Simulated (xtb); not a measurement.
xtb input (GFN1-xTB):

```bash
xtb mol.xyz --gfn 1 --sp --chrg 0 --uhf 0
```
mol.xyz:
```
3

Zr    -0.18544821     0.12855980    -0.19408017
O      1.56263140    -0.09477859    -0.41481558
O     -0.63539036    -0.54802043     1.38521642
```

End of the output:

```
         :::::::::::::::::::::::::::::::::::::::::::::::::::::
         ::                     SUMMARY                     ::
         :::::::::::::::::::::::::::::::::::::::::::::::::::::
         :: total energy             -10.763050054523 Eh    ::
         :: gradient norm              0.033852845157 Eh/a0 ::
         :: HOMO-LUMO gap              2.909228319716 eV    ::
         ::.................................................::
         :: SCC energy               -10.825682376677 Eh    ::
         :: -> electrostatic           0.185569009702 Eh    ::
         :: repulsion energy           0.063145175847 Eh    ::
         :: dispersion energy         -0.000512853694 Eh    ::
         :: halogen bond corr.         0.000000000000 Eh    ::
         :: add. restraining           0.000000000000 Eh    ::
         :: total charge              -0.000000000000 e     ::
         :::::::::::::::::::::::::::::::::::::::::::::::::::::

           -------------------------------------------------
          |                Property Printout                |
           -------------------------------------------------

    * Orbital Energies and Occupations

         #    Occupation            Energy/Eh            Energy/eV
      -------------------------------------------------------------
         1        2.0000           -0.7081875             -19.2708
         2        2.0000           -0.6934863             -18.8707
         3        2.0000           -0.4735018             -12.8846
         4        2.0000           -0.4724772             -12.8568
         5        2.0000           -0.4533441             -12.3361
         6        2.0000           -0.4524597             -12.3121
         7        2.0000           -0.4450036             -12.1092
         8        2.0000           -0.4342671             -11.8170 (HOMO)
         9                         -0.3273549              -8.9078 (LUMO)
        10                         -0.3257966              -8.8654
        11                         -0.3009808              -8.1901
        12                         -0.2971005              -8.0845
        13                         -0.2416290              -6.5751
        14                         -0.1385515              -3.7702
        15                         -0.1322360              -3.5983
        16                          0.2432948               6.6204
        17                          0.4344878              11.8230
Note: The following floating-point exceptions are signalling: IEEE_DENORMAL
normal termination of xtb
      -------------------------------------------------------------
                  HL-Gap            0.1069122 Eh            2.9092 eV
             Fermi-level           -0.3808110 Eh          -10.3624 eV

  Mulliken/CM5 charges         n(s)   n(p)   n(d)
     1Zr    1.29663  1.85467   0.380  1.046  1.277
     2O    -0.64832 -0.92733   1.640  5.008  0.000
     3O    -0.64832 -0.92733   1.640  5.008  0.000

Wiberg/Mayer (AO) data.
largest (>0.10) Wiberg bond orders for each atom

 ---------------------------------------------------------------------------
     #   Z sym  total        # sym  WBO       # sym  WBO       # sym  WBO
 ---------------------------------------------------------------------------
     1  40 Zr   4.267 --     3 O    2.134     2 O    2.134
     2   8 O    2.231 --     1 Zr   2.134
     3   8 O    2.231 --     1 Zr   2.134
 ---------------------------------------------------------------------------

Topologies differ in total number of bonds
Writing topology from bond orders to xtbtopo.mol

 dipole moment from electron density (au)
     X       Y       Z
  -2.7893   1.9336  -2.9191  total (Debye):   11.378

           -------------------------------------------------
          | TOTAL ENERGY              -10.763050054523 Eh   |
          | GRADIENT NORM               0.033852845157 Eh/α |
          | HOMO-LUMO GAP               2.909228319716 eV   |
           -------------------------------------------------

------------------------------------------------------------------------
------------------------------------------------------------------------
 total:
 SCF:
```
